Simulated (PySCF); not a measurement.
Species: C5H7F2OS (doublet state).
Z-matrix (Å and degrees, GFN2-xTB geometry), rows numbered from 1:
```
O 
S   1  1.4564
C   2  1.7586  1  109.33
C   3  1.4707  2  121.11  1    50.09
F   4  1.3933  3  111.84  2   112.77
C   3  1.4814  2  113.40  1  -142.80
C   6  1.5348  3  107.36  2     6.10
C   7  1.5152  6  107.02  3    28.88
F   8  1.3592  2  109.84  1    34.69
H   4  1.0995  3  111.86  2  -129.74
H   4  1.0939  3  110.94  2    -6.67
H   6  1.0958  3  112.18  2  -117.05
H   6  1.0977  3  108.86  2   125.39
H   7  1.0903  6  111.55  3   150.67
H   7  1.0903  6  110.43  3   -88.13
H   8  1.0923  2  110.66  1   -84.33
```

The hyperfine couplings belong to this conformer and change with its torsions.

Identity: `O=[S@@]1[C](CF)CC[C@@H]1F` [radical].

Level of theory: UKS B3LYP, pcH-1 on C F H O S, non-relativistic, mean-field spin-orbit, GIAO (PySCF). Isolated species at its GFN2-xTB geometry (one conformer only). Couplings are sensitive to structure, and on GFN2-xTB geometries they can be far from those on DFT ones. Stability of the SCF solution: not tested.

(1) The isotropic 13C couplings are +94.7, +37.5, -25.4, -13.0, +0.9 MHz. Assign them to C3; C4; C6; C7; C8.

(2) The isotropic 19F couplings are +181.3, -0.6 MHz. Assign them to F5; F9.

Answers

(1) 
```csv
site,a_iso (MHz),ρ(0) (bohr⁻³),position,distance from C3 (Å),spin population,largest |T| (MHz)
C3,+94.7,+0.0841,largest spin population,0.00,+0.87,142.4
C4,-13.0,-0.0115,1 bond from C3,1.47,-0.04,2.2
C6,-25.4,-0.0226,1 bond from C3,1.48,-0.07,2.2
C7,+0.9,+0.0008,2 bonds from C3,2.43,0.00,1.5
C8,+37.5,+0.0333,2 bonds from C3,2.52,+0.05,11.9
```

(2) 
```tsv
site	a_iso (MHz)	ρ(0) (bohr⁻³)	position	distance from C3 (Å)	bound to	spin population there	largest |T| (MHz)
F5	+181.3	+0.0429	2 bonds from C3	2.37	C4	-0.04	154.4
F9	-0.6	-0.0001	3 bonds from C3	2.95	C8	+0.05	14.4
```

ρ(0) is the spin density at the nucleus and T the dipolar tensor; a_iso includes a spin–orbit part. Largest spin populations (Mulliken): C3 (+0.87) and C6 (-0.07). No atom but C3 exceeds +0.15. The positive populations add up to 1.12 and the negative ones to -0.12, together 2S = 1. The angles at C3 add up to 358.6°, so it is planar.

Examples of negative spin density at the nucleus (bohr⁻³): C6 (-0.0226) and C4 (-0.0115).

Run time: the PySCF run behind this (16 atoms in its input) took 2 min on one thread of Arm Neoverse V2, with a peak memory of 1.1 GiB. The host was shared, so the time is rough.
